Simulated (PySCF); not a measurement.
These are B3LYP-D3(BJ)/def2-TZVP // r2SCAN-D4/def2-SVP (PySCF 2.14.0) values and carry that method's errors. Gas-phase values, no solvent. One relaxed conformer stands for a flexible species; it need not be the lowest. B3LYP has the VWN-RPA correlation part, as in Gaussian. 

Reference species: [Cd(Cl)2] (neutral, multiplicity 1).

```yaml
charge on the central atom (Mulliken): 0.80 e
mean_distance_from_the_central_atom_to_its_bonded_neighbours: 2.276 Å
coordination_number: 2
```

After one change: the charge on the central atom (Mulliken) falls by 0.11 e; the mean distance from the central atom to its bonded neighbours falls by 0.127 Å; the coordination number is nearly the same.

Problem. Name the change that produced these shifts. The new species is one of these.
A. [Cd(Cl)(CH3)]
B. [Cd(Cl)(N(CH3)2)]
C. [Cd(Cl)(OCH3)]
D. [Cd(Cl)(OH)]

Solution. B, [Cd(Cl)(N(CH3)2)]
